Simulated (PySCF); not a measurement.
Molecule: SMILES C=CBr, C$_{2}$H$_{3}$Br.

Bonds (- single, = double, # triple, : aromatic): C1=C2 1.328 Å, C2-Br3 1.879 Å. C1 carries H4, H5; C2 carries H6. H4 is cis to Br3; H5 is trans to Br3.

Geometry PBE0-D3(BJ)/def2-SVP throughout; GIAO in PySCF 2.14, gas phase, one conformer, non-relativistic; equivalent atoms averaged; basis pcSseg-2.

(1) How do the shifts δ (against TMS, HBr at the same level) depend on the functional? (ppm; last column core-seconds on shared hosts with different chips, so compare them loosely)

(2) Which nucleus moves most, in ppm?

## Answers

(1) 
```
functional                    kind     C2     C1    Br3    H6    H4    H5  core-s
        HF            Hartree–Fock  138.1  133.3  332.2  6.56  5.99  5.84     8.7
       LDA                     LDA  148.6  135.4  649.0  6.84  5.98  5.85      18
       PBE                     GGA  142.6  130.0  589.0  6.76  5.87  5.77      21
      BLYP                     GGA  143.6  128.9  591.3  6.74  5.81  5.67      21
      BP86                     GGA  142.4  129.7  581.2  6.73  5.86  5.76      21
      OPBE                     GGA  136.9  126.1  553.7  6.75  5.87  5.85      21
       KT2                     GGA  132.9  122.8  558.5  6.62  5.72  5.61      14
       KT3                     GGA  131.9  121.0  541.3  6.62  5.69  5.62      21
     B97-D                     GGA  139.0  125.3  561.3  6.70  5.79  5.69      20
     B3LYP           global hybrid  144.1  131.7  534.0  6.70  5.87  5.74      14
      PBE0           global hybrid  142.7  132.9  515.2  6.71  5.94  5.84      14
  mPW1PW91           global hybrid  143.1  133.0  511.5  6.70  5.92  5.83      14
      WP04           global hybrid  144.9  131.4  509.6  6.45  5.64  5.59      17
     B97-2           global hybrid  140.2  129.6  507.6  6.67  5.87  5.78      16
 BHandHLYP           global hybrid  143.1  133.9  456.1  6.65  5.93  5.79      16
 CAM-B3LYP  range-separated hybrid  144.8  135.4  509.8  6.67  5.96  5.80      22
   wB97X-D  range-separated hybrid  142.7  134.7  493.0  6.63  5.97  5.83      21
   LC-wPBE  range-separated hybrid  144.4  140.0  471.1  6.62  6.09  5.96      28
```

(2) Br3 (bromine bonded to C): from 332.2 ppm with HF to 649.0 ppm with LDA. The smallest spread is 0.37 ppm, at H5. Proton shifts span only some 12 ppm, so a few tenths of a ppm matter as much there as several ppm in carbon.

Relativistic effects, spin–orbit coupling among them, are left out; they matter for Br and for the light atoms bonded to it.

Hardware for the timed runs behind this: one thread of Arm Neoverse N1 (where recorded). Some machines were shared with other jobs.
